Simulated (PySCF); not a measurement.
Compound: C₂AuNOS (singlet state).
SMILES: `[O+]#[C-]->[Au][N]=C=S`

The closed-shell ground state was solved at several levels (PySCF, density fitting, gas phase). Geometry: PBE0-D3(BJ)/def2-SVP; no solvent, vibrations or thermal averaging. Atoms past krypton carry effective core potentials; spin–orbit coupling is left out.

```json
{"level": "B3LYP/pcSseg-1 (def2-TZVP on Au)", "basis functions": "132", "total energy (Eh)": "-740.1928", "HOMO (eV)": "-6.59", "LUMO (eV)": "-2.91", "gap (eV)": "3.68", "dipole (D)": "5.51"}
{"level": "CAM-B3LYP/def2-SVPD", "basis functions": "145", "total energy (Eh)": "-739.7555", "HOMO (eV)": "-7.97", "LUMO (eV)": "-1.76", "gap (eV)": "6.21", "dipole (D)": "6.32"}
```

Question: What might PBE0/pcSseg-1 (def2-TZVP on Au) (132 basis functions) give for the same quantities?

Answer: Total energy -739.7462 Eh, HOMO -6.80 eV, LUMO -2.71 eV, gap 4.09 eV, dipole 5.85 D.

Question: Over all these levels, which gives the widest orbital gap and which the narrowest?

Answer: CAM-B3LYP/def2-SVPD (range-separated hybrid) has the widest, 6.21 eV, and B3LYP/pcSseg-1 (def2-TZVP on Au) (global hybrid, 20 % exact exchange) the narrowest, 3.68 eV. Functional and basis both differ between the two, so the spread mixes both effects.

Question: How far do the dipole and the HOMO energy spread over the levels?

Answer: The dipole runs from 5.51 to 6.32 D (mean 5.89 D) and the HOMO from -7.97 to -6.59 eV.

Wall time of the runs with 6 atoms in the input: B3LYP/pcSseg-1 Au:def2-TZVP NMR shielding, 13 s; TDDFT CAM-B3LYP/def2-SVPD, 53 s. They ran on one thread (processor not recorded). This isn't a like-for-like benchmark.
